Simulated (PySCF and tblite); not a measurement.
Results of a calculation; reference values are marked as such.
4 E/Z isomers of C₅H₄BrF₃, numbered alike:

| isomer | SMILES | descriptors |
| --- | --- | --- |
| A | [F:1][C:2]([F:3])([F:4])/[CH:5]=[CH:6]/[CH:7]=[CH:8]\[Br:9] | 5=6 E, 7=8 Z |
| B | [F:1][C:2]([F:3])([F:4])/[CH:5]=[CH:6]/[CH:7]=[CH:8]/[Br:9] | 5=6 E, 7=8 E |
| C | [F:1][C:2]([F:3])([F:4])/[CH:5]=[CH:6]\[CH:7]=[CH:8]/[Br:9] | 5=6 Z, 7=8 Z |
| D | [F:1][C:2]([F:3])([F:4])/[CH:5]=[CH:6]\[CH:7]=[CH:8]\[Br:9] | 5=6 Z, 7=8 E |

Protocol: conformer search, at most 2 conformers an isomer, GFN2-xTB geometries, energies PBE0/pcSseg-1 (D3(BJ) added where defined), GIAO shieldings PBE0/pcSseg-1, weights at 298.15 K with GFN2-xTB thermal terms. Programs: PySCF with density fitting and tblite.

Question: What shifts does each isomer give (ppm)?

Answer: 
A: ¹H (against TMS): 7.76 (H6, 1H), 6.83 (H7, 1H), 6.71 (H8, 1H), 5.87 (H5, 1H). ¹³C (against TMS): 141.0 (C8), 139.9 (C6), 139.5 (C7), 132.5 (C2), 130.5 (C5). ¹⁹F (against CFCl3): -82.1 (F1/F3/F4).

B: ¹H (against TMS): 6.96 (H7, 1H), 6.91 (H6, 1H), 6.88 (H8, 1H), 5.76 (H5, 1H). ¹³C (against TMS): 144.2 (C7), 143.7 (C8), 141.2 (C6), 132.4 (C2), 127.4 (C5). ¹⁹F (against CFCl3): -82.3 (F1/F3/F4).

C: ¹H (against TMS): 7.48 (H6, 1H), 7.45 (H7, 1H), 6.74 (H8, 1H), 6.06 (H5, 1H). ¹³C (against TMS): 142.2 (C6), 141.0 (C8), 137.7 (C7), 132.4 (C2), 130.2 (C5). ¹⁹F (against CFCl3): -70.5 (F1/F3/F4).

D: ¹H (against TMS): 7.82 (H7, 1H), 6.80 (H8, 1H), 6.38 (H6, 1H), 5.48 (H5, 1H). ¹³C (against TMS): 145.8 (C8), 141.4 (C7), 139.5 (C6), 132.9 (C2), 122.9 (C5). ¹⁹F (against CFCl3): -75.8 (F1/F3/F4).

Question: Which carbons tell the isomers apart best?

Answer: C5: 130.5 in A, 127.4 in B, 130.2 in C, 122.9 in D; C7: 139.5 in A, 144.2 in B, 137.7 in C, 141.4 in D; C8: 141.0 in A, 143.7 in B, 141.0 in C, 145.8 in D ppm.

Spin–orbit effects of the heavy atoms on shieldings are missing. At a carbon that bears Br the missing effect is some 10 ppm, beside I tens of ppm. Unscaled ¹⁹F shifts at such levels can be off by tens of ppm; differences between conformers or isomers are more reliable. Shifts are unscaled: against experiment ¹³C can be off by 15 ppm or more and ¹H by 0.8 ppm. The search found a single conformer for at least one isomer; other rotamers may be missing. At least one structure keeps an imaginary mode at the tight-binding level.

Run time: the calculation behind this (13 atoms in its input) took 11 min (wall time) on one thread of AMD EPYC 7B13, with a peak memory of 1.1 GiB. The host was shared, so the time is rough.
